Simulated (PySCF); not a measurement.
C₅H₇OP.
Geometry (GFN2-xTB, Å), atoms numbered from 1 in this order:
```xyz
14
C5H7OP angstrom
O      3.031    0.832   -0.879
C      2.504    0.078   -0.167
P      1.945   -1.047    0.888
C      0.109   -0.715    0.650
C     -0.488   -0.752   -0.768
C     -1.279    0.521   -0.432
C     -0.430    0.715    0.833
H     -0.389   -1.423    1.317
H      0.251   -0.593   -1.551
H     -1.073   -1.637   -1.008
H     -1.219    1.320   -1.166
H     -2.325    0.320   -0.210
H      0.333    1.482    0.711
H     -0.971    0.899    1.759
```

NICS is the negative of the GIAO shielding at a point without a nucleus: at the ring centre (0) and 1 Å above and below it (1); zz is the component along the ring normal. Level: GIAO PBE0/pcSseg-1 (PySCF, non-relativistic, gas phase) on the GFN2-xTB geometry, one conformer.

Ring bond lengths (Å), with Mayer bond orders in brackets: C4–C5 1.539 (0.97), C5–C6 1.536 (1.04), C6–C7 1.536 (1.04), C7–C4 1.539 (0.97).

Problem. Give the NICS values of each ring in ppm.

Solution. 
```json
{"ring": "C4–C5–C6–C7", "type": "4-membered carbocycle; formal bonds all single", "NICS(0)": "-0.1", "NICS(1), two faces": "-0.4 / 0.1", "NICS(1)zz, two faces": "2.7 / 4.5", "rms pucker (Å)": "0.08", "centre to ring atoms, mean (Å)": "1.08"}
```

Problem. What can be read from them?

Solution. 
- C4–C5–C6–C7: mean NICS(1)zz 3.6 ppm, deshielded. C4, C5, C6, C7 have four or more neighbours, so the value isn't read as a sign of a π ring current.

Problem. What field does 7.05 T along the ring normal induce along that normal at the second NICS(1) probe listed for ring C4–C5–C6–C7, 1 Å off the ring?

Solution. NICSzz × B0 = 4.5 ppm × 7.05 T = 32 μT, along the applied field.

Problem. What are the shieldings of the ring atoms and their hydrogens in the same run (means over atoms taken as equivalent)?

Solution. 
| atoms | environment | σ isotropic (ppm) |
| --- | --- | --- |
| C4 | sp3 carbon bound to phosphorus | 161.1 |
| C5 (×2) | four-membered-ring carbon | 149.5 |
| C6 | four-membered-ring carbon | 168.3 |
| H8 | methine hydrogen | 29.22 |
| H9 (×2) | methylene hydrogen | 29.64 |
| H10 (×2) | methylene hydrogen | 28.96 |
| H11 | methylene hydrogen | 29.66 |
| H12 | methylene hydrogen | 29.66 |

Time: 41 s (grids of density and orbitals included); peak memory 0.73 GiB. Hardware: an Arm Neoverse N1 with one thread, no GPU, shared host with 64 logical CPUs at a one-minute load of 39. This is the whole shielding run at PBE0/pcSseg-1, SCF included.
